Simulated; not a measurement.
All-electron atom: Ir14+ in [Kr] 4d10 4f14 5s2 5p(1/2: 1, 3/2: 0). Method: Dirac Kohn-Sham, relativistic LDA (MacDonald-Vosko exchange, VWN5 correlation), spin-unpolarised, spherical densities, finite nucleus; Fermi nuclear charge, rms radius 5.4032 fm; computed with a radial shooting solver on a logarithmic mesh with Libxc functionals.

Unscreened Slater integrals over Kohn-Sham orbitals (hartree). Large and small components are both included. Empty in this configuration: 5p3/2.

F0(5p1/2,5p1/2): 0.94686
F0(5p1/2,4f7/2): 1.1360
G4(5p1/2,4f7/2): 0.13875
F0(5p1/2,4f5/2): 1.1385
G2(5p1/2,4f5/2): 0.15972
F0(5p1/2,5s1/2): 0.96848
G1(5p1/2,5s1/2): 0.67450
F0(5p1/2,5p3/2): 0.91777
G2(5p1/2,5p3/2): 0.48970
F0(4f7/2,4f7/2): 1.7707
F2(4f7/2,4f7/2): 0.88404
F4(4f7/2,4f7/2): 0.56381
F6(4f7/2,4f7/2): 0.40832
F0(4f7/2,4f5/2): 1.7811
F2(4f7/2,4f5/2): 0.88866
F4(4f7/2,4f5/2): 0.56665
G2(4f7/2,4f5/2): 0.88445
G4(4f7/2,4f5/2): 0.56409
G6(4f7/2,4f5/2): 0.40853
F0(4f7/2,5s1/2): 1.1784
G3(4f7/2,5s1/2): 0.16846
F0(4f7/2,5p3/2): 1.0822
F2(4f7/2,5p3/2): 0.36012
G2(4f7/2,5p3/2): 0.13372
G4(4f7/2,5p3/2): 0.11705
F0(4f5/2,4f5/2): 1.7916
F2(4f5/2,4f5/2): 0.89352
F4(4f5/2,4f5/2): 0.56968
F0(4f5/2,5s1/2): 1.1811
G3(4f5/2,5s1/2): 0.16496
F0(4f5/2,5p3/2): 1.0845
F2(4f5/2,5p3/2): 0.35702
G2(4f5/2,5p3/2): 0.13068
G4(4f5/2,5p3/2): 0.11476
F0(5s1/2,5s1/2): 0.99220
F0(5s1/2,5p3/2): 0.93670
G1(5s1/2,5p3/2): 0.62543
F0(5p3/2,5p3/2): 0.89237
F2(5p3/2,5p3/2): 0.48659

The calculation behind this took 0.15 s (wall time) on one thread (processor not recorded).
